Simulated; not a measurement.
Computed with an electronic-structure code on PBE0-D4/def2-TZVP structures; ΔE is electronic, products minus reactants. CCSD(T)/CBS is the MP2 limit (def2-TZVPP, def2-QZVPP) plus CCSD(T) − MP2 in def2-TZVPP, frozen cores. Functionals use def2-TZVPP. For Ga outer-core shells are correlated without core-valence functions, which leaves a few kJ/mol of doubt a bond. Scalar relativity is left out up to krypton. Each species was taken in one conformer, which may not be the lowest. Close contacts that the SMILES don't draw, and that count in the energies: S···Ga 2.84 Å in `[CH3][GaH][SiH2]S`.

Consider the redistribution: `[BH2][AlH][CH3]` + `[CH3][GaH][SiH2]S` → `[BH2][GaH][CH3]` + `[CH3][AlH][SiH2]S`.

`[BH2][AlH][CH3]`:

```xyz
9

B     1.090    1.578    0.662
Al   -0.558    0.288    0.331
C    -0.440   -1.361   -0.723
H     1.837    1.460    1.595
H     1.360    2.498   -0.062
H    -1.973    0.656    0.978
H     0.519   -1.500   -1.227
H    -0.604   -2.228   -0.074
H    -1.230   -1.391   -1.480
```

`[CH3][GaH][SiH2]S`:

```xyz
11

C     0.884   -1.859   -0.112
Ga   -0.367   -0.445   -0.665
Si    0.142    1.813   -0.189
S    -1.000    1.156    1.598
H     0.355   -2.665    0.401
H     1.664   -1.471    0.544
H     1.364   -2.282   -0.999
H    -1.810   -0.712   -1.229
H    -0.495    3.041   -0.737
H     1.463    2.175    0.390
H    -2.199    1.250    0.998
```

`[BH2][GaH][CH3]`:

Z-matrix (Å, degrees):
```
C
Ga 1 1.976
H 1 1.090 2 113.6
H 1 1.094 2 109.1 3 121.3
H 1 1.093 2 109.6 3 -122.0
B 2 2.069 1 125.0 3 -3.3
H 2 1.583 1 115.1 3 176.9
H 6 1.199 2 122.4 1 -90.0
H 6 1.199 2 122.3 1 90.4
```

`[CH3][AlH][SiH2]S`:

Cartesian coordinates in Å:
```
C -1.126 -0.220 2.070
Al -0.769 0.593 0.332
Si 1.005 -0.288 -1.130
S 1.023 0.905 -2.920
H -0.449 -1.038 2.320
H -1.060 0.531 2.865
H -2.150 -0.609 2.101
H -1.631 1.837 -0.158
H 0.781 -1.723 -1.479
H 2.346 -0.240 -0.475
H 2.029 0.253 -3.527
```

```json
{"level": "r2SCAN-D4", "ΔE (kJ/mol)": "-3.1"}
{"level": "PBE0-D4", "ΔE (kJ/mol)": "-4.8"}
{"level": "PBE0", "ΔE (kJ/mol)": "-7.8"}
{"level": "HF/def2-QZVPP", "ΔE (kJ/mol)": "-23.7"}
```

(1) What does CCSD(T)/CBS give? (Best estimate.)

Largest T1 diagnostic among the species: 0.013.

Answers

(1) The calculation gave: -7.6 kJ/mol. The listed levels differ from it by 4.5, 2.8, -0.2, -16.1 kJ/mol.

In def2-TZVPP, CCSD(T) changes the Hartree–Fock value by +16.6 kJ/mol (the triples alone add +3.6 kJ/mol) and MP2 changes it by +18.1 kJ/mol. The D4 term adds +5.7 kJ/mol with B3LYP and +3.0 kJ/mol with PBE0; it sums over pairs of atoms, weighted by their polarisabilities, and B3LYP, whose exchange is more repulsive, gets the larger term.

B3LYP here is the variant with VWN-RPA as its local correlation; programs differ in this.

CCSD(T)/CBS has its own doubt, a few kJ/mol and more with outer-core shells, so smaller differences from it don't rank the levels.

Wall times of runs on species here (9 to 11 atoms): PBE0-D4/def2-TZVPP single point (4 runs), 2.2 to 3.3 s each on 2 to 4 threads; r2SCAN-D4/def2-TZVPP single point (4 runs), 3.3 to 4.9 s each on 2 to 4 threads; MP2/def2-QZVPP single point (3 runs), 19 to 21 s each on 2 to 4 threads; PBE0-D4/def2-TZVP relaxation (4 runs), 13 to 85 s each on 2 to 4 threads; CCSD(T)/def2-TZVPP single point (4 runs), 3.6 s to 2.3 min each on 2 to 4 threads, plus one NVIDIA H100 GPU for one of the runs; PBE0-D4/def2-TZVP vibrational analysis (2 runs), 76 s to 1.7 min each on 2 threads. They ran on various AMD EPYC and Arm Neoverse processors. The hosts and some GPUs were shared with other jobs. The program was a development build.
